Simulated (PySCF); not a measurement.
## Computed vibrations of La(NC)3

La(NC)3 (singlet). PySCF 2.14.0, RKS PBE0, La def2-SVP with ECP46, N def2-SVP, C def2-SVP; non-relativistic Hamiltonian with scalar-relativistic core potentials where named; density fitting; no spin-orbit coupling. Central differences of gradients.

```xyz
7

La    0.0000    0.0000    0.0000
N     2.3461    0.0000    0.0000
C     3.5323    0.0000    0.0000
N    -1.1730    2.0318    0.0000
C    -1.7661    3.0591    0.0000
N    -1.1731   -2.0318    0.0000
C    -1.7662   -3.0591    0.0000
```

Run from Python with OMP_NUM_THREADS=2. Where DIIS fails, smearing, a level shift and second-order steps follow.
It took 2.8 min on 2 threads of Intel(R) Xeon(R) Processor @ 2.50GHz (Skylake/Cascade Lake), on a shared host.

**Question.** What are the harmonic wavenumbers and infrared intensities?

**Answer.** Modes are labelled in D3h; negative numbers are unstable modes, those under 60 cm⁻¹ near the noise; a finer grid moves soft modes by up to 10 cm⁻¹.
| cm⁻¹ | km/mol | symmetry |
| --- | --- | --- |
| -34 | – | a2'' |
| 50 | 10.2 | e' |
| 50 | 10.2 | e' |
| 85 | 0.9 | a2'' |
| 95 | 0.0 | e'' |
| 95 | 0.0 | e'' |
| 106 | 0.0 | a2' |
| 168 | 1.1 | e' |
| 168 | 1.1 | e' |
| 381 | 0.0 | a1' |
| 401 | 228.7 | e' |
| 401 | 228.7 | e' |
| 2132 | 777.4 | e' |
| 2132 | 777.4 | e' |
| 2151 | 0.0 | a1' |

**Question.** Is this a minimum?

**Answer.** Probably not: 1 unstable, though so soft as to be near the noise; the lowest moves the atoms so:
```
La   0.00  0.00 -0.22
N    0.00  0.00  0.37
C    0.00  0.00  0.42
N    0.00  0.00  0.37
C    0.00  0.00  0.42
N    0.00  0.00  0.37
C    0.00  0.00  0.42
```
